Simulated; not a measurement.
The numbers below are computed, except where a source is named.
Q: The mean radii <r> (bohr) of the occupied orbitals of an atom or ion are listed with their occupations. Level of theory: Dirac Kohn-Sham, exchange-only PBE, spin-unpolarised, spherical densities, finite nucleus; Fermi nuclear charge, rms radius of each element as measured or else 0.836 A^(1/3) + 0.57 fm (a radial shooting solver on a logarithmic mesh with Libxc functionals).

| orbital | occ. | <r> |
|---|---|---|
| 1s1/2 | 2 | 0.009997 |
| 2s1/2 | 2 | 0.04099 |
| 2p1/2 | 2 | 0.03187 |
| 2p3/2 | 4 | 0.04508 |
| 3s1/2 | 2 | 0.1085 |
| 3p1/2 | 2 | 0.1003 |
| 3p3/2 | 4 | 0.1239 |
| 3d3/2 | 4 | 0.1056 |
| 3d5/2 | 6 | 0.1120 |
| 4s1/2 | 2 | 0.2330 |
| 4p1/2 | 2 | 0.2284 |
| 4p3/2 | 4 | 0.2715 |
| 4d3/2 | 4 | 0.2630 |
| 4d5/2 | 6 | 0.2745 |
| 4f5/2 | 6 | 0.2540 |
| 4f7/2 | 8 | 0.2593 |
| 5s1/2 | 2 | 0.4622 |
| 5p1/2 | 2 | 0.4699 |
| 5p3/2 | 4 | 0.5552 |
| 5d3/2 | 4 | 0.5888 |
| 5d5/2 | 6 | 0.6147 |
| 6s1/2 | 2 | 0.9545 |
| 6p1/2 | 2 | 1.023 |
| 5f5/2 | 6 | 0.7235 |
| 5f7/2 | 8 | 0.7414 |
| 6p3/2 | 4 | 1.267 |
| 7s1/2 | 1 | 2.620 |
| 6d3/2 | 4 | 1.772 |
| 6d5/2 | 6 | 1.971 |

Name the element and its charge. Open shells, if any, fill j = l - 1/2 first.

A: Z = 111, roentgenium, charge 0: Rg in [Rn] 5f14 6d10 7s1. The 1s radius gives Z: for a bare nucleus <r> = (2 gamma + 1)/(2Z) with gamma = sqrt(1 - (Z/c)^2), 0.009788 bohr for Z = 111, and screening makes it slightly larger (0.009997 here). The occupations add up to 111, and the charge is Z minus that.

Run time: the run behind this took 0.17 s (wall time) on one thread (processor not recorded).
